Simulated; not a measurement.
The astatine ion At16+, 69 electrons, occupied as [Xe] 4f14 5d1. All-electron calculation, Dirac Kohn-Sham, PBE, spin-unpolarised, spherical densities, finite nucleus; open shells are shared between the two j in proportion to 2j + 1; Fermi nuclear charge, rms radius 5.5391 fm. Program: a radial shooting solver on a logarithmic mesh with Libxc functionals.

Radial electron density D(r) = 4 pi r^2 rho(r):

r (bohr),D(r) (e/bohr)
0.002097,40.46
0.002422,47.99
0.002775,55.95
0.003205,65.19
0.003672,74.55
0.00424,84.86
0.004897,95.20
0.00561,104.5
0.006479,113.3
0.007423,120.0
0.008573,124.8
0.009822,126.8
0.01134,126.1
0.0131,122.8
0.01501,118.4
0.01733,114.1
0.01986,112.0
0.02293,113.8
0.02628,120.2
0.03035,131.6
0.03505,145.0
0.04015,155.8
0.04637,161.0
0.05312,157.7
0.06135,146.9
0.07029,134.9
0.08118,127.6
0.09375,130.9
0.1074,141.8
0.124,152.1
0.1421,150.7
0.1641,133.8
0.188,110.4
0.2172,92.22
0.2508,89.92
0.2873,98.23
0.3318,104.3
0.3802,97.55
0.4391,78.01
0.503,56.54
0.5809,39.13
0.6709,28.92
0.7686,22.69
0.8877,16.37
1.017,10.27
1.175,5.012
1.346,2.000
1.554,0.5710
1.795,0.1180
2.056,0.01913
2.375,0.001893
2.721,0.0001416

D(r) has 4 maxima, at r = 0.0101, 0.0471, 0.131, 0.332 bohr, and minima at 0.0202, 0.0838, 0.237 bohr, inside which lie 2.04, 11.01, 30.14 electrons.

Time and hardware: the calculation behind this took 0.16 s of wall time on one thread of Arm Neoverse V2. The host was shared with other jobs, which can slow a run.
